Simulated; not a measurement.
Reactions of CH$_{6}$ClNSi$_{2}$, SMILES `[SiH3][Si]1(Cl)CN1`.

Computed with an electronic-structure code on PBE0-D4/def2-TZVP structures; ΔE is electronic, products minus reactants. CCSD(T)/CBS is the MP2 limit (def2-TZVPP, def2-QZVPP) plus CCSD(T) − MP2 in def2-TZVPP, frozen cores. def2 core potentials past Kr. For Ga, Sn outer-core shells are correlated without core-valence functions, which leaves a few kJ/mol of doubt a bond. Scalar relativity is left out up to krypton. Each species was taken in one conformer, which may not be the lowest.

```csv
reaction,CCSD(T)/CBS(def2) (kcal/mol)
`[SiH3][Si]1(Cl)CN1` + `OCF` → `FCO[SiH3]` + `Cl[SiH]1CN1`,-17.4
`[SiH3][Si]1(Cl)CN1` + `C[O][Ga]([OH])[Cl]` → `[OH][Ga]([Cl])[O][SiH3]` + `C[Si]1(Cl)CN1`,-48.4
`[SiH3][Si]1(Cl)CN1` + `CO[SiH](C)C` → `C[Si]1(Cl)CN1` + `C[SiH](C)O[SiH3]`,-48.9
`[SiH3][Si]1(Cl)CN1` + `ClC1C=C1` → `Cl[SiH]1CN1` + `[SiH3]C1(Cl)C=C1`,2.6
`[SiH3][Si]1(Cl)CN1` → `[SiH3][C@@H]1N[Si@H]1Cl`,0.9
`[SiH3][Si]1(Cl)CN1` + `C[SiH](O)[GaH2]` → `O[SiH]([SiH3])[GaH2]` + `C[Si]1(Cl)CN1`,?
`[SiH3][Si]1(Cl)CN1` + `[SiH3]OCS` → `[SiH3]OCS[SiH3]` + `Cl[SiH]1CN1`,?
`[SiH3][Si]1(Cl)CN1` + `[OH][SnH]([F])[F]` → `O[Si]1(Cl)CN1` + `[F][SnH]([F])[SiH3]`,-23.2
`[SiH3][Si]1(Cl)CN1` + `N=CCO` → `N=CC[SiH3]` + `O[Si]1(Cl)CN1`,?
`[SiH3][Si]1(Cl)CN1` + `FC(F)Cl` → `FC(F)([SiH3])Cl` + `Cl[SiH]1CN1`,7.9
```

Task: Fill in the missing values. (An estimate is asked.)

Result: the program gave: `[SiH3][Si]1(Cl)CN1` + `C[SiH](O)[GaH2]` → `O[SiH]([SiH3])[GaH2]` + `C[Si]1(Cl)CN1`: -0.6 kcal/mol; `[SiH3][Si]1(Cl)CN1` + `[SiH3]OCS` → `[SiH3]OCS[SiH3]` + `Cl[SiH]1CN1`: -11.5 kcal/mol; `[SiH3][Si]1(Cl)CN1` + `N=CCO` → `N=CC[SiH3]` + `O[Si]1(Cl)CN1`: -39.6 kcal/mol.

Largest T1 diagnostic: 0.015, for `[OH][SnH]([F])[F]`.

Wall times of runs on species here (5 to 15 atoms): PBE0-D4/def2-TZVPP single point (23 runs), 0.9 to 7 s each on 2 to 4 threads, plus one NVIDIA H100 GPU for one of the runs; PBE0-D4/def2-TZVP vibrational analysis (16 runs), 24 s to 4.6 min each on 2 to 4 threads. They ran on various AMD EPYC, Arm Neoverse and Intel Xeon processors (where recorded). Some hosts and some GPUs were shared, and the program was a development build.
